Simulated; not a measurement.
Results of a calculation; reference values are marked as such.
All-electron atom: Fl I in [Rn] 5f14 6d10 7s2 7p2 (a chosen configuration; the ground configuration is not known).

Code: a radial shooting solver on a logarithmic mesh with Libxc functionals. Model: Dirac Kohn-Sham, PBE, spin-unpolarised, spherical densities, finite nucleus; open shells are shared between the two j in proportion to 2j + 1; Fermi nuclear charge, rms radius 6.1 fm (estimated from 0.836 A^(1/3) + 0.57 fm).

Energy parts (eV):
total: -1353658.95
kinetic: 1973301.98
electron-nucleus: -3786419.66
Hartree: 479310.69
exchange-correlation: -19851.96

Orbitals (lengths in bohr, moments of r in powers of bohr; r(90%) holds 90 % of the orbital's charge):
orbital,occ.,eigenvalue (eV),<r^2>,r(90%),<1/r>
1s1/2,2,-200919.9,0.0001322,0.0182,194.8
2s1/2,2,-41184.15,0.001869,0.0631,52.58
2p1/2,2,-40232.96,0.001187,0.0528,53.62
2p3/2,4,-28219.69,0.002335,0.0713,29.37
3s1/2,2,-11080.42,0.01242,0.154,18.30
3p1/2,2,-10592.26,0.01077,0.146,18.45
3p3/2,4,-7679.141,0.01675,0.180,12.00
3d3/2,4,-6892.593,0.01222,0.159,11.90
3d5/2,6,-6406.755,0.01373,0.167,10.98
4s1/2,2,-3193.107,0.05586,0.319,7.752
4p1/2,2,-2948.919,0.05390,0.316,7.708
4p3/2,4,-2114.246,0.07780,0.377,5.523
4d3/2,4,-1730.171,0.07358,0.373,5.355
4d5/2,6,-1598.124,0.08029,0.389,5.027
4f5/2,6,-1094.806,0.06831,0.370,4.816
4f7/2,8,-1055.732,0.07124,0.377,4.694
5s1/2,2,-843.1772,0.2148,0.616,3.580
5p1/2,2,-732.2252,0.2215,0.629,3.488
5p3/2,4,-490.3827,0.3156,0.750,2.642
5d3/2,4,-327.6761,0.3532,0.803,2.442
5d5/2,6,-293.8736,0.3857,0.840,2.306
6s1/2,2,-160.4890,0.8748,1.24,1.605
6p1/2,2,-119.3637,0.9882,1.33,1.497
5f5/2,6,-100.9219,0.5151,0.999,1.949
5f7/2,8,-93.5523,0.5399,1.02,1.898
6p3/2,4,-66.8517,1.524,1.66,1.132
6d3/2,4,-19.5111,2.538,2.21,0.8761
7s1/2,2,-15.2370,5.344,3.16,0.5960
6d5/2,6,-15.1971,2.956,2.40,0.8095
7p1/2,0.666667,-6.6256,8.415,4.06,0.4767
7p3/2,1.33333,-2.5222,18.82,6.20,0.3154

The highest occupied level is 7p3/2 at -2.522 eV. The density falls to 0.001 e/bohr^3 at r = 4.79 bohr.

The calculation behind this needed 0.25 s on one thread (processor not recorded).
